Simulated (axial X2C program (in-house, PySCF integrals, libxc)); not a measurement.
Results of a calculation; reference values are marked as such.
FmOH⁺: input and output of an open-shell CI run

Program: an in-house all-electron X2C program for linear molecules (integrals from PySCF).

Input and command:
```json
{"zs": [100, 8, 1], "q": 1, "bas": ["dyall-v3z", "dyall-v3z", "dyall-v3z"], "r0": 2.15, "metal": 0, "shells": [[3, [0, 1, 2, 3], 12], [0, [0], 0]], "fix": 0, "emax": 2.2, "nroots": 4, "r2": 0.95, "opt": {"cfac": 1.3}}
```
```bash
python soci.py task.json out
```

Keys: zs atomic numbers; q charge; bas basis sets; r0 starting distance in Å; metal index of the metal atom; shells open shells as [l, |m| values, electrons]; fix electron count of the first shell held; emax energy window in eV; nroots roots for each Ω; r2 second bond in Å, held; cfac factor on the speed of light (100 gives the non-relativistic limit).

Output at Fm–O–H held linear, bonds 2.075 and 0.950 Å (the second held):

```
average of configuration f12 s0
basis functions 265  fitting functions 1291
iter      average energy  largest gradient
   1     -33158.575490597   4.99e+01
   2     -33160.402729033   1.40e+00
   3     -33160.481510221   8.82e-01
   4     -33160.484311890   1.72e-01
   5     -33160.484697387   1.55e-01
   6     -33160.484840881   1.75e-02
   7     -33160.484842650   4.43e-03
   8     -33160.484843675   2.72e-03
   9     -33160.484843717   3.20e-04
  10     -33160.484843724   2.29e-04
  11     -33160.484843725   7.50e-05
  12     -33160.484843725   2.71e-05
  13     -33160.484843725   5.74e-06
converged
CI levels
2*Omega        energy/Eh    cm-1   g(par)  dipole/D  leading shell counts
    0    -33160.56545825        0   0.000   -3.914  {'12 0': 1.0}
    2    -33160.56523555       49   2.358   -3.918  {'12 0': 1.0}
    4    -33160.56452304      205   4.718   -3.925  {'12 0': 1.0}
    6    -33160.56320208      495   7.071   -3.922  {'12 0': 1.0}
    8    -33160.56112080      952   9.409   -3.903  {'12 0': 1.0}
   10    -33160.55801852     1633  11.720   -3.869  {'12 0': 1.0}
   12    -33160.55352052     2620  13.985   -3.849  {'12 0': 1.0}
    8    -33160.54093606     5382   9.245   -3.894  {'12 0': 1.0}
    6    -33160.54080654     5410   6.796   -3.916  {'12 0': 1.0}
    4    -33160.53951904     5693   4.531   -3.892  {'12 0': 1.0}
    2    -33160.53818583     5986   2.269   -3.887  {'12 0': 1.0}
    0    -33160.53771949     6088   0.000   -3.895  {'12 0': 1.0}
    0    -33160.52789031     8245   0.000   -3.903  {'12 0': 1.0}
    2    -33160.52748037     8335   1.999   -3.904  {'12 0': 1.0}
    4    -33160.52634266     8585   4.050   -3.901  {'12 0': 1.0}
    6    -33160.52445433     8999   6.162   -3.888  {'12 0': 1.0}
    8    -33160.52163929     9617   8.287   -3.868  {'12 0': 1.0}
   10    -33160.51700317    10635  10.268   -3.846  {'12 0': 1.0}
    0    -33160.50787449    12638   0.000   -3.883  {'12 0': 1.0}
    2    -33160.50784404    12645   1.808   -3.898  {'12 0': 1.0}
    4    -33160.50733450    12757   3.665   -3.907  {'12 0': 1.0}
    6    -33160.50586459    13079   5.639   -3.878  {'12 0': 1.0}
    8    -33160.50322785    13658   7.720   -3.860  {'12 0': 1.0}
    0    -33160.49585808    15275   0.000   -3.879  {'12 0': 1.0}
    0    -33160.49364771    15761   0.000   -3.875  {'12 0': 1.0}
```

Dipoles in the output refer to the first atom as origin, so for this ion they depend on that choice.

There is no dynamic correlation: spin–orbit spacings and, for f shells, spacings inside one term are the most reliable numbers, splittings between terms come out too wide, and energies between configurations are not reliable, so the lowest level need not be the ground state of the molecule. At most 4 roots were kept for each Ω > 0 (twice that for Ω = 0) within 2.2 eV of the lowest, so higher up levels can be missing between those listed; levels with Ω > 0 are doubly degenerate and listed once, Ω = 0 levels singly. States that fill the shells left empty in the average are placed too high. The molecule was held linear; bending was not examined.

Timing: the run behind this (3 atoms in its input) took 2.1 s of wall time on one thread of Arm Neoverse V2. The host was shared, so the time is rough.
